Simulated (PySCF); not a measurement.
Species: C5H9N2 (doublet state).
Geometry (GFN2-xTB, Å), atoms numbered from 1 in this order:
```
atom  x, y, z in Å
C1     2.921    0.354    0.127
N2     1.739   -0.272    0.248
C3     0.466    0.373    0.326
C4    -0.626   -0.672    0.261
N5    -0.212   -1.885    0.152
C6    -2.003   -0.253    0.329
C7    -2.450    1.003    0.478
H8     3.816   -0.228    0.056
H9     2.960    1.424    0.168
H10    1.645   -1.281    0.164
H11    0.374    0.929    1.267
H12    0.336    1.087   -0.497
H13   -0.956   -2.576    0.112
H14   -2.726   -1.057    0.247
H15   -1.790    1.848    0.569
H16   -3.504    1.216    0.516
```

The hyperfine couplings belong to this conformer and change with its torsions.

As a line formula: `[H]/N=C(\C=C)CN[CH2]` [radical].

The calculation used PySCF 2.14.0, UKS B3LYP, pcH-1 on C H N, non-relativistic, mean-field spin-orbit, GIAO. Isolated species at its GFN2-xTB geometry (one conformer only). A GFN2-xTB geometry isn't a minimum of the functional, and hyperfine couplings can be far from their values at a DFT geometry. The SCF solution wasn't tested for stability.

What is the g tensor, term by term?

```
                    Δg (ppm)     1     2     3
relativistic mass correction  -168  -168  -168
            gauge correction     1    40    37
   orbital Zeeman/spin–orbit    -1   694  1231
                       total  -168   567  1101
```

So g = 2.00215, 2.00289, 2.00342 and g_iso = 2.00282; the tensor is rhombic: the two nearest values differ by 42 % of g3 − g1. Axes: g2 points within 1° of the C1–N2 bond.

What are the electron Larmor frequencies g μB B/h along the three axes at 350 mT?

9.8079, 9.8115, 9.8141 GHz for g1, g2 and g3, a range of 6.2 MHz.

At 94.131 GHz, how far is the centre of the isotropic spectrum from where a free electron (g = 2.002319) resonates?

B = hν/(g μB) with μB/h = 13.99624 MHz/mT gives 3358.83 mT for the free electron and 3357.99 mT at g_iso, 0.84 mT lower.

In a frozen sample, at which fields do the three g values resonate at 9.5, 34, 94 and 263 GHz (hyperfine left aside), and which band first spreads them over more than twice a line width of 1.0 mT?

```csv
band,GHz,B(g3) mT,B(g2) mT,B(g1) mT,spread mT
X,9.5,338.80,338.89,339.01,0.21
Q,34.0,1212.54,1212.86,1213.31,0.77
W,94.0,3352.31,3353.20,3354.43,2.12
J,263.0,9379.34,9381.84,9385.28,5.94
```

The spread grows in proportion to the frequency. W band is the first where it exceeds 2.0 mT.

The Mulliken spin populations are largest on C1 (+0.82) and N2 (+0.20). The angles at C1 add up to 359.9°, so it is planar; its axial dipolar tensor and the negative couplings of its protons fit spin in a p orbital normal to that plane.

The HOMO–LUMO gaps are 1.09 eV among the α and 5.42 eV among the β orbitals.

Cost: the PySCF run behind this (16 atoms in its input) took 58 s of wall time on one thread of Arm Neoverse V1, with a peak memory of 0.96 GiB. The host was shared with other jobs.
